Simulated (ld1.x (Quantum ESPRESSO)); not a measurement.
**Logarithmic derivatives: tantalum, RRKJ**

ld1.x (Quantum ESPRESSO) 7.5 input, shortened:

```
&input
   title='Ta', zed=73., rel=1, dft='PBE', iswitch=3,
   config='[Xe] 4f14 5d3 6s2 6p0'
 /
 &inputp
   pseudotype=2, tm=.false., rho0=0.02, lloc=2,
   nlcc=.true., rcore=1.40
 /
3
6S  1  0   2.00   0.00  2.95  2.95  0.0
6P  2  1   0.00   0.00  3.00  3.00  0.0
5D  3  2   3.00   0.00  2.75  2.75  0.0
 &test
   configts(1)='5d3 6s2 6p0'
 /
```

The phase is arctan(r·u′/u) with u = r·R(r), unwrapped; energies in Ry, scanned from -2 to 5 Ry. A pole is an energy at which the radial function vanishes at the test radius. The pseudo phase is shifted by a multiple of π to meet the all-electron one at the reference energy, and phase errors are pseudo minus all-electron; the curves can meet again beyond the range given. Levels narrower than the energy grid can be missing from the lists of poles.

Q: For each channel, where are the poles, and over which energies does the pseudopotential scatter like the atom?

A:

```csv
channel,radius (bohr),reference energy (Ry),"poles, all-electron","poles, pseudo",unbroken range about the reference energy with phases within 0.05 rad,phase error 1 Ry above the reference energy (rad)
s,3.25,-0.40,0.76,"-1.84, 0.78",-1.8 to 3.0,+0.004
p,3.25,-0.10,1.89,"-0.05, 1.99",below -0.1,-3.109
d,3.25,-0.26,"0.03, 3.94","0.03, 4.06",below 1.3,+0.009
```

Note: ghost states, extra bound levels that the all-electron valence spectrum of the same l lacks: s at -25.3 eV, p at -0.61 eV. A true bound ghost makes a file unfit for plane-wave use.

Phases in the d channel:

| E (Ry) | all-electron | pseudo |
| --- | --- | --- |
| -2.00 | 1.344 | 1.345 |
| -1.76 | 1.327 | 1.327 |
| -1.52 | 1.304 | 1.304 |
| -1.28 | 1.272 | 1.272 |
| -1.04 | 1.222 | 1.223 |
| -0.80 | 1.128 | 1.129 |
| -0.56 | 0.860 | 0.862 |
| -0.32 | -0.614 | -0.614 |
| -0.08 | -1.467 | -1.466 |
| 0.16 | -1.653 | -1.651 |
| 0.40 | -1.751 | -1.747 |
| 0.64 | -1.835 | -1.828 |
| 0.88 | -1.932 | -1.920 |
| 1.12 | -2.077 | -2.052 |
| 1.36 | -2.348 | -2.287 |
| 1.60 | -2.926 | -2.780 |
| 1.84 | -3.714 | -3.561 |
| 2.08 | -4.161 | -4.082 |
| 2.32 | -4.369 | -4.325 |
| 2.56 | -4.482 | -4.454 |
| 2.80 | -4.553 | -4.532 |
| 3.04 | -4.603 | -4.586 |
| 3.28 | -4.640 | -4.626 |
| 3.52 | -4.670 | -4.657 |
| 3.76 | -4.695 | -4.684 |
| 4.00 | -4.718 | -4.707 |
| 4.24 | -4.739 | -4.728 |
| 4.48 | -4.759 | -4.748 |
| 4.72 | -4.780 | -4.768 |
| 4.96 | -4.802 | -4.790 |

Time and hardware: the calculation behind this needed 3.8 s on one thread (processor not recorded).
